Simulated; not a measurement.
Species: sulfur dioxide, SO2, net charge 0, singlet state. SMILES: O=[S+][O-]
Geometry: optimised at B3LYP-D3(BJ)/def2-TZVP.

Wanted: vertical triplet-singlet gap (E(triplet) - E(singlet); each state is the SCF solution reached for its spin, and SO2 has several low-lying triplets, so the rows, notably HF and RI-MP2, need not all describe the same one; for the triplet the Hartree-Fock reference is unstable and T1 is 0.025; for the singlet the Hartree-Fock reference is unstable and T1 is 0.021), in kcal/mol. Frozen core in correlated methods unless marked; unrestricted references for open shells; no spin-orbit coupling. Non-relativistic. 

```tsv
level	program	vertical triplet-singlet gap (kcal/mol)
HF/aug-cc-pV(Q+d)Z	unnamed code	(withheld)
PBE/def2-TZVPD	unnamed code	(withheld)
B3LYP/def2-TZVPD	unnamed code	72.3
BHLYP/def2-TZVPD	unnamed code	69.8
CAM-B3LYP/def2-TZVPD	unnamed code	73.0
wB97X-V/def2-TZVPD	unnamed code	(withheld)
B2PLYP/def2-TZVPD	unnamed code	76.7
RI-MP2/aug-cc-pV(Q+d)Z	unnamed code	101.7
CCSD/aug-cc-pV(D+d)Z	unnamed code	76.6
```

Question: Fill in the missing entries.

Answer: 
- HF/aug-cc-pV(Q+d)Z, vertical triplet-singlet gap (kcal/mol): 56.0
- PBE/def2-TZVPD, vertical triplet-singlet gap (kcal/mol): 72.2
- wB97X-V/def2-TZVPD, vertical triplet-singlet gap (kcal/mol): 74.8
